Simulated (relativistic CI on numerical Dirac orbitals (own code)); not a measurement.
# Radial parameters of Fr

Method of calculation: Dirac-Coulomb-Breit CI, separate exchange-only KLI orbitals for each configuration, a model potential for QED, valence Slater integrals scaled by 0.85, P86 correlation energy added to each configuration (own radial code, finite nucleus).

Slater integrals F^k, G^k are unscaled and averaged over j, outside the closed core [Rn]; ζ comes from projecting the Hamiltonian with its Breit term on Σ l·s of the shell.

- 7p: ζ(7p) = 761.37 cm⁻¹; <r>(7p) = 8.543, <r^2>(7p) = 82.52 (bohr units).
- 8p: ζ(8p) = 245.47 cm⁻¹; <r>(8p) = 17.68, <r^2>(8p) = 354.3 (bohr units).
- 7d: ζ(7d) = -79.846 cm⁻¹; <r>(7d) = 17.28, <r^2>(7d) = 364.4 (bohr units).

In this model ζ of a weakly bound d, f or g electron outside closed shells comes out too small, for d by up to a factor of two or three and at times with the wrong sign; that of an outer p electron is too small as well.

Correlation outside the listed configurations is missing or only estimated: errors of thousands of cm⁻¹ between configurations and terms are usual at this charge. Rates and lifetimes follow the computed energies and can be off by large factors. The fine structure of a lone outer electron comes out too small, for d and f at times inverted, and misplaced configurations move strength between like terms. 4 of the 4 excited levels that our extract of the measured tables holds in this range could be paired (the sources list more); they are missed by 1254 cm⁻¹ on average and 1618 at most, and levels without a partner can miss by more.

Averages of the first 10 configurations, taken without configuration mixing, which lowers the lowest level and can move excited configurations by several eV; other configurations of the list can lie among them:

```
Configuration  Parity  States  Average energy above the lowest level (eV)
           7s    even       2                                         0.0
           7p     odd       6                                         1.5
           8p     odd       6                                         2.8
           7d    even      10                                         2.9
           6d    even      10                                         2.0
           8s    even       2                                         2.3
           9s    even       2                                         3.0
           9p     odd       6                                         3.3
           8d    even      10                                         3.3
          10s    even       2                                         3.4
```

The run behind this took 3.8 s (wall time) on one thread (processor not recorded).
